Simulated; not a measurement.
All-electron atom: neutral molybdenum in [Kr] 4d4 5s2 (not the ground configuration). Calculated with a radial shooting solver on a logarithmic mesh with Libxc functionals: scalar-relativistic Kohn-Sham, PBE, spin-polarised, spherical densities, finite nucleus; open shells are filled with parallel spins first (spin-orbit coupling, left out, can overturn this in heavy ions); Fermi nuclear charge, rms radius 4.4091 fm.

Unscreened Slater integrals over Kohn-Sham orbitals (cm^-1). They are taken over the spin-up orbitals. Empty in this configuration: 5p.

integral,value
"F0(5s,5s)",59530
"F0(5s,4d)",71656
"G2(5s,4d)",15611
"F0(5s,4p)",75653
"G1(5s,4p)",4841.7
"F0(5s,4s)",76397
"G0(5s,4s)",3067.8
"F0(5s,5p)",48924
"G1(5s,5p)",29140
"F0(4d,4d)",109580
"F2(4d,4d)",53624
"F4(4d,4d)",34590
"F0(4d,4p)",128490
"F2(4d,4p)",60645
"G1(4d,4p)",74325
"G3(4d,4p)",45025
"F0(4d,4s)",132660
"G2(4d,4s)",52210
"F0(4d,5p)",54401
"F2(4d,5p)",15042
"G1(4d,5p)",7873.8
"G3(4d,5p)",5888.0
"F0(4p,4p)",160310
"F2(4p,4p)",84239
"F0(4p,4s)",168510
"G1(4p,4s)",114100
"F0(4p,5p)",56152
"F2(4p,5p)",9686.2
"G0(4p,5p)",1782.0
"G2(4p,5p)",2242.9
"F0(4s,4s)",178270
"F0(4s,5p)",56505
"G1(4s,5p)",2525.4
"F0(5p,5p)",42696
"F2(5p,5p)",22096

Derived for the open shells (J is the average intra-shell exchange parameter used in DFT+U). 4d: Racah B = F2/49 - 5 F4/441 = 702.2 cm^-1, C = 35 F4/441 = 2745 cm^-1, C/B = 3.91, F4/F2 = 0.645, J = (F2 + F4)/14 = 6301 cm^-1.

Cost: the calculation behind this took 0.31 s of wall time on one thread of Arm Neoverse N1. The host was shared with other jobs, which can slow a run.
